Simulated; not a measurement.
Cu(P(NMe2)3)(SMe) (C₇H₂₁CuN₃PS), relaxed as a singlet with RKS r2SCAN-D4/def2-SVP, starting from the GFN2-xTB geometry. Force threshold 0.03 eV/Å.

Start:

```xyz
34

Cu    0.014    0.918    1.920
P    -0.016    0.201   -0.140
N    -1.416   -0.657   -0.528
C    -2.648   -0.286    0.136
C    -1.606   -1.391   -1.760
N     0.333    1.396   -1.273
C     0.083    2.781   -0.935
C     0.473    1.143   -2.691
N     1.137   -0.968   -0.606
C     1.024   -2.234    0.104
C     2.515   -0.500   -0.601
H    -2.409    0.289    1.034
H    -3.295    0.320   -0.507
H    -3.199   -1.185    0.429
H    -2.172   -2.305   -1.557
H    -2.161   -0.805   -2.501
H    -0.638   -1.663   -2.173
H     0.928    3.400   -1.247
H    -0.034    2.868    0.148
H    -0.822    3.163   -1.419
H     0.698    0.091   -2.848
H     1.294    1.743   -3.095
H    -0.439    1.401   -3.239
H     1.537   -3.007   -0.472
H     1.478   -2.191    1.101
H    -0.023   -2.506    0.211
H     2.940   -0.469    0.409
H     3.117   -1.182   -1.206
H     2.570    0.497   -1.031
S     0.078    1.648    3.980
C     0.154    0.094    4.941
H    -0.731   -0.508    4.746
H     0.187    0.368    5.992
H     1.051   -0.462    4.679
```

| step | energy (eV) | largest force component (eV/Å) | SCF passes |
| --- | --- | --- | --- |
| 1 | -76808.2624 | 0.533 | 23 |
| 2 | -76808.3720 | 0.402 | 22 |
| 3 | -76808.3864 | 0.097 | 22 |
| 4 | -76808.3894 | 0.034 | 22 |
| 5 | -76808.3928 | 0.087 | 22 |
| 6 | -76808.3945 | 0.078 | 21 |
| 7 | -76808.3954 | 0.048 | 22 |
| 8 | -76808.3960 | 0.035 | 22 |
| 9 | -76808.3965 | 0.024 | 22 |
| 10 | -76808.3967 | 0.021 | 22 |
| 11 | -76808.3968 | 0.010 | 22 |

Force components are those of the run's own axes.

End:

```xyz
34

Cu    0.011    0.975    1.873
P     0.054    0.191   -0.145
N    -1.389   -0.649   -0.458
C    -2.556   -0.370    0.358
C    -1.664   -1.339   -1.703
N     0.385    1.410   -1.278
C     0.194    2.794   -0.887
C     0.455    1.178   -2.707
N     1.195   -1.002   -0.657
C     1.082   -2.298    0.001
C     2.583   -0.558   -0.719
H    -2.249    0.154    1.281
H    -3.295    0.264   -0.170
H    -3.060   -1.311    0.646
H    -2.204   -2.283   -1.504
H    -2.292   -0.734   -2.387
H    -0.723   -1.588   -2.213
H     1.032    3.418   -1.249
H     0.166    2.866    0.214
H    -0.747    3.221   -1.285
H     0.690    0.122   -2.905
H     1.257    1.794   -3.155
H    -0.492    1.435   -3.222
H     1.662   -3.045   -0.566
H     1.472   -2.281    1.040
H     0.034   -2.623    0.035
H     3.040   -0.456    0.288
H     3.174   -1.295   -1.287
H     2.655    0.413   -1.226
S    -0.233    1.738    3.861
C    -0.080    0.201    4.858
H    -0.805   -0.569    4.551
H    -0.285    0.458    5.910
H     0.934   -0.227    4.808
```

By distances, no bond broke or formed. The bond that changes most is Cu1–S30, from 2.19 to 2.14 Å (atoms count from 1).

The force fell under the threshold at step 9, but the optimiser went on. No frequencies were taken in this run, so the end may be a saddle point.

Hardware: 6 threads of Intel Xeon on a shared host. Wall time 1.7 min, peak host memory 0.84 GiB.
